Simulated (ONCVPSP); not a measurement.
Np: one change to an ONCV potential, before and after

ONCVPSP 4.0.1 input, shortened (lines: element, Z, core and valence counts, functional; n l f; lmax; l rc ep ncon nbas qcut; lloc lpopt rc5 dvloc0; l nproj debl; icmod fcfact rcfact), PBE, scalar-relativistic:

```
  Np 93.00   13    6        4      upf
    1    0    2.00
    2    0    2.00
    2    1    6.00
    3    0    2.00
    3    1    6.00
    3    2   10.00
    4    0    2.00
    4    1    6.00
    4    2   10.00
    4    3   14.00
    5    0    2.00
    5    1    6.00
    5    2   10.00
    5    3    4.00
    6    0    2.00
    6    1    6.00
    6    2    1.00
    7    0    1.75
    7    1    0.25
    3
    0    2.35    0.00    3    8    6.50
    1    2.90    0.00    3    6    4.70
    2    4.00    0.00    4    9    4.70
    3    1.95    0.00    4    9    7.50
    4    5    1.25    0.00
    0    2    2.30
    1    2    1.00
    2    2    1.60
    3    2    2.60
    3    2.75    1.50
```

All-electron outer shells of the reference configuration (PBE, scalar-relativistic, ld1.x):

```tsv
shell	level (eV)	outermost node (bohr)	outermost maximum (bohr)
5p	-217.73	0.40	0.69
5d	-105.03	0.42	0.78
6s	-50.34	0.76	1.32
6p	-24.37	0.87	1.58
5f	-4.64	0.43	1.02
7s	-4.54	1.71	3.42
6d	-2.56	1.05	2.35
7p	-1.32	2.17	4.92
```

Change: all radii but the core radius scaled by about 1.32 (s 3.10, p 3.82, d 5.28, f 2.58 bohr); local potential polynomial inside 1.64 bohr (lpopt 5, dvloc0 0 Ha).

Cutoffs: the cutoffs (Ha) at which the residual kinetic energy of the hardest occupied pseudo-wave falls to 1 and 0.1 mHa per electron; they do not see the model core or the augmentation charge, which bear on the density cutoff. Errors are all-electron minus pseudo energies relative to the spin-unpolarised reference configuration.

Task: What does the change do?

Result: The potential gets softer (26 Ha and 49 Ha → 21 Ha and 23 Ha); the bound ghost in p, s disappears; the lowest positive-energy flag moves from d at 77.7 eV to s at 21.6 eV; the number of tests with a reliable result goes from 4 to 3; of the 3 tests that both files solve, the error grows in 2 and shrinks in 0 by more than 15 % and 0.3 meV (median size 3.8 → 5.4 meV). A larger radius leaves more room for a smooth pseudo-wave, so fewer plane waves are needed.

```csv
quantity,base,changed
"cutoff, loose",26 Ha,21 Ha
"cutoff, tight",49 Ha,23 Ha
loose cutoff by channel,"s 13 Ha, p 5.1 Ha, d 5.1 Ha, f 26 Ha","s 8.9 Ha, p 5.0 Ha, d 5.3 Ha, f 21 Ha"
bound ghosts,"s, p",none
GHOST(+) flags under 300 eV,d at 77.7 eV,"s at 21.6 eV, d at 131.1 eV"
tests with a reliable result,4 of 4,3 of 4
"error for 5f4 6s2 6p6 6d1 7s2 7p0, meV [ΔE -0.80 eV]",+0.4,+0.4
"error for 5f4 6s2 6p6 6d1 7s1 7p0, meV [ΔE 6.02 eV]",-3.8,-5.4
"error for 5f4 6s2 6p6 6d1 7s0 7p0, meV [ΔE 18.27 eV]",-11,-22
"rms error of d²Exc/dni dnj with the model core, mHa",1.50,1.63
```

 A true bound ghost makes a file unfit for plane-wave use even where its test errors are small: the radial tests pick states by their node count and pass the ghost by.

Timing: of two timed runs behind this, the shorter took 6.2 s of wall time and the longer 6.5 s, on one thread (processor not recorded).
